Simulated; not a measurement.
Consider the ligand exchange at a B–C bond: `OBCCO` + H₂S → `OBS` + `CCO`.

Calculated with an electronic-structure code (gas phase, PBE0-D4/def2-TZVP geometries, no zero-point term in ΔE). CCSD(T)/CBS adds triple-zeta CCSD(T) − MP2 to the extrapolated MP2 energy (def2 sets, frozen cores). This one scheme is used for every species. Functionals use def2-TZVPP. B3LYP here is the variant with VWN-RPA as its local correlation; programs differ in this. Each species was taken in one conformer, which may not be the lowest.

`OBCCO`:

Cartesian coordinates in Å:
```
O 0.188 2.354 0.856
B -0.471 1.217 0.528
C 0.226 0.175 -0.408
C -0.076 -1.277 -0.084
O 0.389 -2.182 -1.066
H -0.331 2.950 1.401
H -1.591 1.046 0.945
H -0.152 0.377 -1.422
H 1.308 0.352 -0.443
H -1.156 -1.434 -0.031
H 0.334 -1.538 0.902
H 1.332 -2.040 -1.178
```

H₂S:

Z-matrix (Å, degrees):
```
S
H 1 1.341
H 1 1.341 2 92.3
```

`OBS`:

Cartesian coordinates in Å:
```
O 0.910 -0.248 1.159
B 0.014 -0.369 0.154
S -0.429 1.045 -0.891
H 1.284 0.630 1.272
H -0.481 -1.438 -0.029
H -1.299 0.380 -1.664
```

`CCO`:

```xyz
9

C     0.114    0.858    0.290
C    -0.022   -0.646    0.193
O    -0.691   -1.063   -0.979
H     0.590    1.146    1.231
H    -0.867    1.337    0.238
H     0.729    1.251   -0.526
H    -0.623   -1.026    1.023
H     0.967   -1.121    0.268
H    -0.199   -0.738   -1.738
```

```
             level  ΔE (kJ/mol)  difference from CCSD(T)/CBS
            PBE-D4        -75.7                         -5.4
         r2SCAN-D4        -76.7                         -6.4
           PBE0-D4        -74.0                         -3.7
          B3LYP-D4        -72.7                         -2.4
           ωB97X-V        -69.9                          0.4
           ωB97M-V        -68.7                          1.6
            B2PLYP        -73.7                         -3.4
               PBE        -76.6                         -6.3
            r2SCAN        -77.3                         -7.0
              PBE0        -74.9                         -4.6
             B3LYP        -73.7                         -3.4
     HF/def2-TZVPP        -71.3                         -1.0
    MP2/def2-TZVPP        -73.6                         -3.3
SCS-MP2/def2-TZVPP        -72.0                         -1.7
   CCSD/def2-TZVPP        -68.4                          1.9
CCSD(T)/def2-TZVPP        -70.0                          0.3
     HF/def2-QZVPP        -70.6                         -0.3
    MP2/def2-QZVPP        -73.6                         -3.3
SCS-MP2/def2-QZVPP        -72.0                         -1.7
      HF/CBS(def2)        -70.5                         -0.2
     MP2/CBS(def2)        -74.0                         -3.7
    CCSD/CBS(def2)        -68.8                          1.5
       CCSD(T)/CBS        -70.3                            0
```

Largest T1 diagnostic among the species: 0.013.

CCSD(T)/CBS has its own doubt, a few kJ/mol and more with outer-core shells, so smaller differences from it don't rank the levels.

Wall times of runs on species here (3 to 12 atoms): PBE-D4/def2-TZVPP single point (4 runs), 0.2 to 2.2 s each on 2 to 4 threads; B3LYP-D4/def2-TZVPP single point (4 runs), 0.25 to 3.7 s each on 2 to 4 threads; r2SCAN-D4/def2-TZVPP single point (4 runs), 0.45 to 4.1 s each on 2 to 4 threads; CCSD(T)/def2-QZVPP single point, 8 s on 2 threads; MP2/def2-QZVPP single point (3 runs), 4.2 to 21 s each on 2 to 4 threads; PBE0-D4/def2-TZVP vibrational analysis (3 runs), 2.9 to 63 s each on 2 threads. The processor was Arm Neoverse V1 (where recorded). Some hosts were shared, and the program was a development build.
